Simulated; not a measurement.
Pb+, configuration [Xe] 4f14 5d10 6s1.5 6p1.5 (fractional occupations, a model configuration). Calculated with a radial shooting solver on a logarithmic mesh with Libxc functionals: Dirac Kohn-Sham, exchange-only PBE, spin-unpolarised, spherical densities, finite nucleus; open shells fill j = l - 1/2 first; Fermi nuclear charge, rms radius 5.5012 fm.

Unscreened Slater integrals over Kohn-Sham orbitals (eV). Large and small components are both included. Empty in this configuration: 6p3/2.

F0(6p1/2,6p1/2): 8.7049
F0(6p1/2,6s1/2): 9.5750
G1(6p1/2,6s1/2): 6.2164
F0(6p1/2,5d5/2): 10.766
G3(6p1/2,5d5/2): 1.3735
F0(6p1/2,5d3/2): 10.817
G1(6p1/2,5d3/2): 1.5669
F0(6p1/2,6p3/2): 8.1334
G2(6p1/2,6p3/2): 4.2051
F0(6s1/2,6s1/2): 10.835
F0(6s1/2,5d5/2): 12.862
G2(6s1/2,5d5/2): 2.8481
F0(6s1/2,5d3/2): 12.952
G2(6s1/2,5d3/2): 2.5907
F0(6s1/2,6p3/2): 8.7958
G1(6s1/2,6p3/2): 4.9533
F0(5d5/2,5d5/2): 18.597
F2(5d5/2,5d5/2): 9.6589
F4(5d5/2,5d5/2): 6.4242
F0(5d5/2,5d3/2): 18.933
F2(5d5/2,5d3/2): 9.8322
G2(5d5/2,5d3/2): 9.8153
G4(5d5/2,5d3/2): 6.5344
F0(5d5/2,6p3/2): 9.6312
F2(5d5/2,6p3/2): 2.7621
G1(5d5/2,6p3/2): 1.0671
G3(5d5/2,6p3/2): 0.88363
F0(5d3/2,5d3/2): 19.291
F2(5d3/2,5d3/2): 10.036
F0(5d3/2,6p3/2): 9.6675
F2(5d3/2,6p3/2): 2.6557
G1(5d3/2,6p3/2): 0.92705
G3(5d3/2,6p3/2): 0.79324
F0(6p3/2,6p3/2): 7.6801
F2(6p3/2,6p3/2): 4.0989

Cost: the run behind this needed 0.23 s of wall time on one thread (processor not recorded).
